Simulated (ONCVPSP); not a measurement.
Po, ONCV: configuration errors across variants

polonium, optimised norm-conserving Vanderbilt (ONCV), made with ONCVPSP 4.0.1 (PBEsol, scalar-relativistic). Core [Xe] 4f14, reference 5d10 6s2 6p4. Waves: 6s: rc 1.85 bohr, ncon 4, nbas 8, qcut 3.1 1/bohr, 2 projectors, debl 3.9 Ha; 6p: rc 2.45 bohr, ncon 4, nbas 9, qcut 3.5 1/bohr, 2 projectors, debl 0.8 Ha; 5d: rc 1.10 bohr, ncon 4, nbas 9, qcut 7.6 1/bohr, 3 projectors, debl 3.3 Ha. Local part: polynomial inside 0.85 bohr (lpopt 5, dvloc0 4 Ha). Core correction: Teter function, fcfact 5, rcfact 1.1.

All-electron excitation energies from the reference (eV): (1) 5d10 6s2 6p3 9.247; (2) 5d10 6s2 6p2 26.298; (3) 5d10 6s2 6p1 51.865; (4) 5d10 6s1 6p4 21.438.

1 further variants failed, have other tests or too few solved ones, and are left out.

A true bound ghost makes a file unfit for plane-wave use even where its test errors are small: the radial tests pick states by their node count and pass the ghost by.

Errors AE − PS in meV (a dash: test not solved or not reliable):

```tsv
change	(1)	(2)	(3)	(4)	bound ghosts	GHOST(+) flags above zero
base	-5.4	-19	-47	-2.0	s, p	s, d
all radii but the core radius scaled by about 0.85 (s 1.58, p 2.08, d 0.94 bohr); local potential polynomial inside 0.72 bohr (lpopt 5, dvloc0 4 Ha)	-4.9	-15	-31	-6.4	s, p, d	s, p, d
all radii but the core radius scaled by about 0.89 (s 1.64, p 2.16, d 0.98 bohr); local potential polynomial inside 0.76 bohr (lpopt 5, dvloc0 4 Ha)	-5.0	-16	-33	-5.9	s, p, d	s, p, d
all radii but the core radius scaled by about 0.95 (s 1.76, p 2.32, d 1.04 bohr); local potential polynomial inside 0.80 bohr (lpopt 5, dvloc0 4 Ha)	-5.1	-17	-38	-4.0	s, p, d	s, p, d
all radii but the core radius scaled by about 1.04 (s 1.92, p 2.54, d 1.14 bohr); local potential polynomial inside 0.88 bohr (lpopt 5, dvloc0 4 Ha)	-5.8	-22	-55	-0.9	s, p	s, d
all radii but the core radius scaled by about 1.08 (s 2.00, p 2.64, d 1.18 bohr); local potential polynomial inside 0.92 bohr (lpopt 5, dvloc0 4 Ha)	-6.1	-24	-65	-0.6	s, p	s
all radii but the core radius scaled by about 1.19 (s 2.20, p 2.90, d 1.30 bohr); local potential polynomial inside 1.00 bohr (lpopt 5, dvloc0 4 Ha)	-7.6	-35	-100	-2.0	s, p	s
all radii but the core radius scaled by about 1.27 (s 2.34, p 3.10, d 1.40 bohr); local potential polynomial inside 1.08 bohr (lpopt 5, dvloc0 4 Ha)	-9.1	-44	-133	-5.6	s, p	none
all radii but the core radius scaled by about 1.31 (s 2.42, p 3.20, d 1.44 bohr); local potential polynomial inside 1.12 bohr (lpopt 5, dvloc0 4 Ha)	-9.9	-49	-149	-10	s, p	none
```

(1) Give the same row for: all radii but the core radius scaled by about 1.14 (s 2.12, p 2.80, d 1.26 bohr); local potential polynomial inside 0.98 bohr (lpopt 5, dvloc0 4 Ha).

## Answers

(1) -7.0, -30, -85, -0.4; bound ghosts: s, p; GHOST(+) flags above zero: s.

Timing: 10 timed runs behind this took 8.7 to 9.3 s of wall time each (median 9 s), on one thread (processor not recorded).
